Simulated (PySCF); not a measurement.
# Peak assignment

Atoms are numbered as in `[CH3:1][CH:2]([CH3:3])[Si@@H:4]1[NH:5][SiH2:6][NH:7][Si@@H:8]([CH3:9])[NH:10]1`. Hydrogens are named by the atom that carries them. Ha(Si6) is cis to C2 on the ring; Hb(Si6) is trans to C2 on the ring.

No solvent model, relativity neglected, fast rotation and ring inversion assumed for equivalent nuclei, a single conformation. Structure optimised with PBE0-D3(BJ)/def2-SVP; shieldings: GIAO CAM-B3LYP/pcSseg-1; PySCF.

References, each an isolated molecule treated in the same way: TMS for 13C (182.45 ppm) and 1H (31.33 ppm).

**Question.** Assign these signals to the numbered atoms. 13C{1H} NMR (computed): δ 18.9 (CH), 16.6 (CH3), 16.6 (CH3), -1.4 (CH3).

**Answer.** 
```tsv
δ (ppm)	atoms	environment	reason
18.9	C2	sp3 CH bonded to Si	–
16.6	C1	methyl carbon	aliphatic region, no heteroatom directly attached
16.6	C3	methyl carbon	–
-1.4	C9	methyl carbon bonded to Si	an electropositive neighbour leaves it electron-rich and shielded
```

C1 and C3 lie closer than the usual error of such a calculation, so a measured spectrum could show them in the other order.

**Question.** Assign these signals to the numbered atoms. 1H NMR (500 MHz, computed): δ 5.24 (m, 1H), 5.11 (m, 1H), 5.09 (m, 1H), 4.97 (m, 1H), 1.10 (d, 3H), 0.96 (d, 3H), 0.43 (br s, 1H), 0.31 (br s, 1H), 0.29 (m, 1H), 0.13 (d, 3H), 0.04 (br s, 1H).

**Answer.** 
5.24 → Hb(Si6), hydrogen on a silicon bonded to 2 N, in a 6-membered ring
5.11 → H(Si8), hydrogen on a silicon bonded to C, 2 N, in a 6-membered ring
5.09 → Ha(Si6), hydrogen on a silicon bonded to 2 N, in a 6-membered ring
4.97 → H(Si4), hydrogen on a silicon bonded to C, 2 N, in a 6-membered ring
1.10 → H(C1), hydrogen on a methyl carbon
0.96 → H(C3), hydrogen on a methyl carbon
0.43 → H(N10), hydrogen on a nitrogen bonded to 2 Si, in a 6-membered ring: exchangeable, gas-phase position
0.31 → H(N7), hydrogen on a nitrogen bonded to 2 Si, in a 6-membered ring
0.29 → H(C2), hydrogen on an sp3 CH bonded to Si: an electropositive neighbour shields it, as in TMS itself
0.13 → H(C9), hydrogen on a methyl carbon bonded to Si: an electropositive neighbour shields it, as in TMS itself
0.04 → H(N5), hydrogen on a nitrogen bonded to 2 Si, in a 6-membered ring: exchangeable; this is the value without hydrogen bonding to other molecules

H(Si8) and Ha(Si6); H(N10) and H(N7); H(N7) and H(C2); H(C9) and H(N5) lie closer than the usual error of such a calculation, so a measured spectrum could show them in the other order.

Exchangeable OH/NH protons stand at their gas-phase positions; hydrogen bonding in a real sample shifts them, mostly to higher δ. Shifts are as computed, not scaled to solution data. Of 1211 compounds with measured shifts, 218 miss one by over three times the rms of a fit or turn the order of signals round; such compounds aren't used in these exercises. Multiplicities follow the n + 1 count of equivalent neighbours, as no J values were calculated; m marks all less simple cases, F and P coupling included.

Timing: the CAM-B3LYP/pcSseg-1 NMR shielding run behind this (27 atoms in its input) took 4.8 min (wall time) on one thread of Intel Xeon at 2.5 GHz, with a peak memory of 1.6 GiB. The host was shared with other jobs, which can slow a run.
